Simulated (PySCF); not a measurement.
Molecule: `InChI=1S/C6H6O2/c1-5(7)6-2-3-8-4-6/h2-4H,1H3`.

Structure with atom numbers: `[CH3:1][C:2](=[O:3])[c:4]1[cH:5][cH:6][o:7][cH:8]1`. Hydrogens are named by the atom that carries them.

Geometry PBE0-D3(BJ)/def2-SVP throughout; GIAO in PySCF 2.14, gas phase, one conformer, non-relativistic; equivalent atoms averaged; basis pcSseg-1.

(1) How do the shifts δ (against TMS, H2O at the same level) depend on the functional? (a selection of nuclei; ppm; last column core-seconds on shared hosts with different chips, so compare them loosely; the GGAs took longer than the global hybrids here, which isn't the general rule, and the cause wasn't traced)

(2) Which nucleus among those listed moves most, in ppm?

## Answers

(1) 
```tsv
functional	kind	C2	C6	C5	C1	O3	O7	H(C8)	H(C5)	H(C1)	core-s
PBE	GGA	190.3	144.2	113.1	30.2	635.0	316.1	7.91	6.54	2.38	28
BP86	GGA	190.4	144.5	113.2	30.5	628.4	313.1	7.92	6.54	2.39	29
KT2	GGA	179.0	137.7	105.6	28.7	584.4	299.0	7.97	6.43	2.33	24
B3LYP	global hybrid	194.5	147.6	115.6	30.1	639.4	314.1	8.03	6.58	2.37	18
PBE0	global hybrid	193.7	146.8	115.0	30.0	638.7	309.5	8.11	6.68	2.40	20
mPW1PW91	global hybrid	193.8	147.0	115.1	30.1	637.2	308.7	8.10	6.66	2.40	17
WP04	global hybrid	194.5	148.0	116.3	30.5	605.3	296.3	7.91	6.43	2.34	15
CAM-B3LYP	range-separated hybrid	198.6	150.7	118.0	30.3	646.4	312.1	8.11	6.67	2.38	23
LC-wPBE	range-separated hybrid	200.6	151.9	119.6	31.0	644.0	301.1	8.15	6.79	2.40	34
```

(2) O3 (ketone oxygen): from 584.4 ppm with KT2 to 646.4 ppm with CAM-B3LYP. The smallest spread is 0.07 ppm, at H(C1). Proton shifts span only some 12 ppm, so a few tenths of a ppm matter as much there as several ppm in carbon.
